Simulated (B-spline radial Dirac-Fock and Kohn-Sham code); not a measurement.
**Auger decay of the M2 hole in At**

System: the free astatine atom, [Xe] 4f14 5d10 6s2 6p5.

Input file task.json (cfg lists n, l and occupation; rrms is the nuclear radius in fm):

```json
{"items": [{
  "Z": 85,
  "q": 0,
  "cfg": [[1, 0, 2], [2, 0, 2], [2, 1, 6], [3, 0, 2], [3, 1, 6], [3, 2, 10], [4, 0, 2], [4, 1, 6], [4, 2, 10], [4, 3, 14], [5, 0, 2], [5, 1, 6], [5, 2, 10], [6, 0, 2], [6, 1, 5]],
  "A": 210,
  "rrms": 5.5391,
  "do": ["binding", "quiet", "decay"],
  "holes": ["K", "L1", "L2", "L3", "M1", "M2", "M3", "M4", "M5", "N1", "N2", "N3", "N4", "N5", "N6", "N7"]
}]}
```

Command: `python xray_run.py task.json out`

Method: one-electron (LDA, Dirac) transition rates at Dirac-Fock energies. Computed with a radial B-spline solver. Kinetic energies are configuration averages from the vacuum level; the two-hole energies are estimated from single-hole states.

```tsv
transition	kinetic energy (eV)	width (meV)	share (%)
M2-M4N1	3.15	747	5.2
M2-M3N5	36.53	226	1.6
M2-M4N2	143.5	808	5.6
M2-M5N2	264.0	901	6.2
M2-M4N3	293.4	695	4.8
M2-M3N6	334.4	480	3.3
M2-M3N7	341.7	421	2.9
M2-M4N4	521.4	287	2.0
M2-M4N5	548.1	385	2.7
M2-M4N6	848.7	2500	17.3
M2-M4N7	853.7	3890	27.0
M2-M4O1	869.6	177	1.2
M2-N2N4	2528.9	141	1.0
M2-N2N5	2551.7	224	1.6
M2-N2N7	2855.7	149	1.0
M2-N6N7	3556.7	150	1.0
```

Coster-Kronig rates are the weakest part of this model and often come out 1.5 to 2.5 times too large. Channels within a few eV of threshold rest on estimated energies and may be closed in reality. The listed channels hold 84 % of the non-radiative rate. Summed by principal shells, of 14.4 eV in all: MMN 82.4 %, MNN 8.5 %, MMO 6.5 %, MNO 1.8 %, MMP 0.6 %.
